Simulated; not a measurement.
A structure relaxed at r2SCAN-D4/def2-SVP, charge 0, singlet:

```xyz
15

Cu    0.160    0.607    0.462
S    -0.859   -1.194   -0.053
C     0.441   -2.441   -0.342
C    -1.445   -0.963   -1.766
H     1.187   -2.066   -1.055
H    -0.017   -3.371   -0.710
H     0.922   -2.626    0.628
H    -0.620   -0.649   -2.420
H    -1.897   -1.898   -2.130
H    -2.208   -0.174   -1.734
O     1.077    2.086    0.789
C     0.856    2.957    1.839
H    -0.149    3.443    1.829
H     1.593    3.792    1.812
H     0.961    2.496    2.850
```

Q: Give its formula, name or SMILES.

A: Cu(SMe2)(OMe) (C₃H₉CuOS).

Q: Summarise the bond lengths by kind (pairs closer than 1.2 times the sum of covalent radii, bridged metal pairs left out).

A: 2 × C–S 1.82 Å; 1 × Cu–S 2.13 Å; 1 × Cu–O 1.77 Å; 1 × C–O 1.38 Å; 9 × C–H 1.10 to 1.12 Å. The metal has 2 neighbours: S 2.13 Å, O 1.77 Å.

Time and hardware: the r2SCAN-D4/def2-SVP relaxation behind this (15 atoms in its input) needed 22 s of wall time on 4 threads of Arm Neoverse V1. The host was shared, so the time is rough. The program was a development build.
